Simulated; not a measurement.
Reactions of `O[SiH](O)[O][GeH3]`.

Calculated with an electronic-structure code (gas phase, PBE0-D4/def2-TZVP geometries, no zero-point term in ΔE). CCSD(T)/CBS is the MP2 limit (def2-TZVPP, def2-QZVPP) plus CCSD(T) − MP2 in def2-TZVPP, frozen cores. This one scheme is used for every species. DFT in def2-TZVPP. def2 core potentials past Kr. For Ge, Se, Te outer-core shells are correlated without core-valence functions, which leaves a few kJ/mol of doubt a bond. Scalar relativity is left out up to krypton. One conformer a species, not always the lowest.

```json
{"reaction": "`O[SiH](O)[O][GeH3]` + `[GeH3][TeH]` → `[GeH3][Te][GeH3]` + `O[SiH](O)O`", "ωB97M-V (kcal/mol)": "-7.6"}
{"reaction": "`O[SiH](O)[O][GeH3]` + `CCl` → `Cl[CH2][GeH3]` + `O[SiH](O)O`", "ωB97M-V (kcal/mol)": "13.8"}
{"reaction": "`O[SiH](O)[O][GeH3]` + `OB1CC1Cl` → `[OH][GeH2][O][SiH](O)O` + `ClC1BC1`", "ωB97M-V (kcal/mol)": "19.0"}
{"reaction": "`O[SiH](O)[O][GeH3]` + `C=CF` → `F/C=[CH]/[GeH3]` + `O[SiH](O)O`", "ωB97M-V (kcal/mol)": "10.5"}
{"reaction": "`O[SiH](O)[O][GeH3]` + `O[SiH2]S[SiH2]F` → `O[SiH2]S[SiH](O)O` + `F[SiH2][O][GeH3]`", "ωB97M-V (kcal/mol)": "-0.7"}
{"reaction": "`O[SiH](O)[O][GeH3]` + `CC(F)(F)[SeH]` → `O[SiH](F)[O][GeH3]` + `CC(O)(F)[SeH]`", "ωB97M-V (kcal/mol)": "-13.2"}
{"reaction": "`O[SiH](O)[O][GeH3]` + NH₃ → `N[SiH](O)O` + `[OH][GeH3]`", "ωB97M-V (kcal/mol)": "15.8"}
{"reaction": "`O[SiH](O)[O][GeH3]` + `F[SiH3]` → `F[SiH2][GeH3]` + `O[SiH](O)O`", "ωB97M-V (kcal/mol)": "6.5"}
{"reaction": "`O[SiH](O)[O][GeH3]` + `N=CCl` → `N=[C](Cl)[GeH3]` + `O[SiH](O)O`", "ωB97M-V (kcal/mol)": "11.9"}
{"reaction": "`O[SiH](O)[O][GeH3]` + `CO[Si](F)(F)F` → `O[SiH](O)O[Si](F)(F)F` + `C[O][GeH3]`", "ωB97M-V (kcal/mol)": "-0.4"}
```

(1) Give the CCSD(T)/CBS values in the same order. (Best estimate.)

Largest T1 diagnostic: 0.013, for `N=[C](Cl)[GeH3]`.

Results:

(1) The calculation gave: -8.6, 13.2, 18.2, 10.0, -0.5, -14.3, 16.3, 6.4, 11.2, -0.7 kcal/mol.

Wall-clock times of runs on species here (4 to 12 atoms): PBE0-D4/def2-TZVPP single point (27 runs), 0.4 to 6 s each on 2 to 4 threads, plus one NVIDIA H100 GPU for 3 of the runs; PBE0-D4/def2-TZVP vibrational analysis (22 runs), 7.5 s to 3.3 min each on 2 to 4 threads, plus one NVIDIA H100 GPU for one of the runs. They ran on various AMD EPYC, Arm Neoverse and Intel Xeon processors (where recorded). Some hosts and some GPUs were shared, and the program was a development build.
